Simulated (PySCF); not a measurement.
# Spectroscopy problems

Theory: couplings computed with B3LYP/pcJ-1, shielding tensors at PBE0/pcSseg-1 (GIAO), GFN2-xTB structure, in PySCF 2.14.0 with density-fitted response routines (averaged over atoms made equivalent by symmetry, fast rotation or ring inversion, gas phase, single conformer, no relativistic terms).

Referencing at the same level of theory: ¹H (σref 31.72) and ¹³C (σref 186.93) against TMS. Multiplet labels drop J under 1 Hz and among equivalent protons, and merge close values. Unscaled 3J(H,H) run several per cent high. Where no couplings were computed, multiplicities follow the n + 1 count of equivalent neighbours, and m marks all less simple cases (inequivalent or close neighbours, rings, F or P nearby). Shifts are as computed. Against solution values, carbons near 30 ppm lie about +3 ppm off and those near 130 ppm about +5 ppm. Of 1211 compounds with measured shifts, 218 miss one by over three times the rms of a fit or turn the order of signals round; such compounds aren't used in these exercises. OH and NH positions are gas-phase values without hydrogen bonding to other molecules.

(1) C8H10N2. ¹H NMR (400 MHz, computed): δ 8.90 (br s, 1H), 7.91 (s, 1H), 6.94 (m, 1H), 5.88 (m, 1H), 5.38 (m, 1H), 2.06 (m, 1H), 0.92 (m, 2H), 0.52 (m, 2H). ¹³C{¹H} NMR (computed): δ 144.5 (C), 141.1 (CH), 133.2 (CH), 125.3 (C), 114.6 (CH2), 8.3 (CH), 7.6 (CH2). What is it?

(2) C3H3NO. ¹H NMR (400 MHz, computed): δ 8.68 (d, J = 1.8 Hz, 1H), 8.38 (d, J = 2.1 Hz, 1H), 6.55 (t, J = 2.0 Hz, 1H). ¹³C{¹H} NMR (computed): δ 164.8, 152.8, 110.7. Give a structure.

## Answers

(1) SMILES C=Cc1cn[nH]c1C1CC1. Rings plus π bonds: 5 (2 rings in the answer). 7 carbon signals for 8 carbons: some carbons are equivalent by symmetry or fast rotation. Carbon types of the structure: 2 × C, 3 × CH, 3 × CH2, leaving 1 H on heteroatoms. δC 141.1: aromatic CH next to a ring nitrogen; the adjacent pyridine-type nitrogen withdraws density from it. δC 133.2: alkene CH; an sp2 carbon of a C=C bond. δC 114.6: terminal =CH2 carbon; an sp2 carbon of a C=C bond. δH 8.90: hydrogen on a pyrrole-type ring nitrogen; labile proton, position sensitive to the medium.

The data come from this structure; uniqueness wasn't tested.

(2) isoxazole (SMILES c1cnoc1). The formula gives 3 degrees of unsaturation (1 ring in the answer). 3 carbon signals for 3 carbons: no two carbons are equivalent. Carbon types of the structure: 3 × CH, which accounts for all hydrogens. δC 164.8: aromatic CH next to the ring oxygen. δC 152.8: aromatic CH next to a ring nitrogen; the adjacent pyridine-type nitrogen withdraws density from it. δC 110.7: aromatic CH. δH 8.68: hydrogen on an aromatic CH next to the ring oxygen; aromatic region.

The shifts were computed for this structure.

Wall-clock times: B3LYP/pcJ-1 indirect spin-spin coupling (8 atoms), 16 s; PBE0/pcSseg-1 NMR shielding (2 runs, 8 to 20 atoms), 5.2 to 99 s each. They ran on one thread (processor not recorded). This isn't a like-for-like benchmark.
